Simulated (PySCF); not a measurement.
**Nuclear repulsion and electron count by hand**

System: F$_{4}$Si, charge +1, doublet, geometry from GFN2-xTB (a state made from the parent by changing its charge; the spin is typed, not shown lowest). Level: R2SCAN/aug-cc-pVDZ in PySCF. Sums are taken with unrounded values, so a last digit can differ.

Coordinates (Å):

```
atom         x         y         z
----  --------  --------  --------
F1     1.54732  -0.15246   0.26102
Si2    0.00000   0.00000   0.00000
F3    -0.32583   1.49808  -0.36762
F4    -0.79475  -0.40707   1.29932
F5    -0.42673  -0.93856  -1.19272
```

**Question.** Work out the nuclear repulsion energy and the numbers of alpha and beta electrons.

**Answer.** In atomic units each pair adds Z_i Z_j / r_ij, with r in bohr (1 bohr = 0.529177 Å).
| pair | r (Å) | r (bohr) | Z_i Z_j | term (Eh) |
|---|---|---|---|---|
| F1-Si2 | 1.5766 | 2.9793 | 126 | 42.2920 |
| F1-F3 | 2.5745 | 4.8652 | 81 | 16.6490 |
| F1-F4 | 2.5745 | 4.8652 | 81 | 16.6490 |
| F1-F5 | 2.5745 | 4.8652 | 81 | 16.6490 |
| Si2-F3 | 1.5766 | 2.9793 | 126 | 42.2920 |
| Si2-F4 | 1.5766 | 2.9793 | 126 | 42.2920 |
| Si2-F5 | 1.5766 | 2.9793 | 126 | 42.2920 |
| F3-F4 | 2.5745 | 4.8652 | 81 | 16.6490 |
| F3-F5 | 2.5745 | 4.8652 | 81 | 16.6490 |
| F4-F5 | 2.5745 | 4.8652 | 81 | 16.6490 |
The sum is 269.0622 Eh; PySCF gives 269.0622 Eh. The atomic numbers add up to 50, so at charge +1 there are 49 electrons; multiplicity 2 means 1 unpaired, so 25 alpha and 24 beta.
